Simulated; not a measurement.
Reactions of C$_{8}$H$_{18}$, SMILES `CCCCCC(C)C`.

Program: an electronic-structure code. Geometries: PBE0-D4/def2-TZVP. ΔE: electronic, gas phase. CBS: MP2 limit from def2 TZ/QZ plus the TZ coupled-cluster correction, frozen cores. DFT in def2-TZVPP. For Ga, Se outer-core shells are correlated without core-valence functions, which leaves a few kJ/mol of doubt a bond. Scalar relativity is left out up to krypton. Each species was taken in one conformer, which may not be the lowest.

```
                                                reaction  CCSD(T)/CBS(def2) (eV)
                         `CCCCCC(C)C` → `CC(C)CC(C)(C)C`                   -0.03
                           `CCCCCC(C)C` → `CCCCC(C)(C)C`                   -0.09
`CCCCCC(C)C` + `[GaH2][SeH]` → `C[Se][GaH2]` + `CCCCCCC`                    0.15
             `CCCCCC(C)C` + CH₃NH₂ → `CCCNC` + `CCC(C)C`                    0.24
       `CCCCCC(C)C` + `CC(C)N` → `CCCCNC(C)C` + `CC(C)C`                       ?
```

Question: Fill in the missing values. (Estimate.)

Answer: Computed: `CCCCCC(C)C` + `CC(C)N` → `CCCCNC(C)C` + `CC(C)C`: +0.33 eV.

Largest T1 diagnostic: 0.012, for `C[Se][GaH2]`.

Wall-clock times of runs on species here: PBE0-D4/def2-TZVP vibrational analysis (6 runs), 25 s to 2.6 min each. They ran on 2 to 4 threads of various Arm Neoverse and Intel Xeon processors (where recorded). Some shared hosts; development build.
